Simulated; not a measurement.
Calculation: frozen-core SC-NEVPT2@CASSCF(2e,2o)/cc-pVTZ // PBE0-D3(BJ)/def2-TZVP.

Input:
```yaml
crystal:
  periodic: [false, false, false]
  atoms:
    - { symbol: B, position_ang: [-1.584336, -0.177118, 0.091961] }
    - { symbol: Si, position_ang: [0.193366, -0.565759, 0.707036] }
    - { symbol: N, position_ang: [1.561278, 0.125599, -0.030065] }
    - { symbol: H, position_ang: [-1.648097, 0.580427, -0.836409] }
    - { symbol: H, position_ang: [-2.530663, -0.67193, 0.618956] }
    - { symbol: H, position_ang: [2.507806, -0.051286, 0.260629] }
    - { symbol: H, position_ang: [1.500647, 0.760065, -0.812109] }
basis:
  gaussian: { orbitals: cc-pVTZ }
correlation:
  method: sc_nevpt2
  active_space: { window: { electrons: 2, orbitals: 2 } }
magnetization:
  spin_polarized: false
  initial_magnetization: 2
```

Output:

```
WARN dft: RAYON_NUM_THREADS=2 ignored (pool sized by the plan → 2); use --threads N
Functional definition: HF
865 factors; integrals over basis functions are off by at most 7.5e-4 eV
mean field evaluation 1: about -10075.4901 eV, gradient 3.1e1 eV
mean field evaluation 2: about -10075.4982 eV, gradient 3.1e1 eV
mean field evaluation 4: about -10078.2584 eV, gradient 3.4e0 eV
mean field evaluation 8: about -10078.3766 eV, gradient 3.3e-1 eV
mean field evaluation 16: about -10070.4094 eV, gradient 7.6e0 eV
mean field -10078.38344651 eV, -370.3737602857 hartree, gradient 2.6e-6 eV, S^2 2.000000; 1 other end points of the search recorded, 0 dependent functions left out
reference -10078.38344651 eV, -370.3737602857 hartree; 16, 14 occupied and 134, 136 virtual orbitals, 865 factors
state -10078.38344651 eV, -370.3737602857 hartree
state -10078.38344651 eV, -370.3737602857 hartree; corrected -10089.41695914 eV, -370.7792343958 hartree
Total energy: -10089.41695914 eV, -370.7792343958 hartree
```
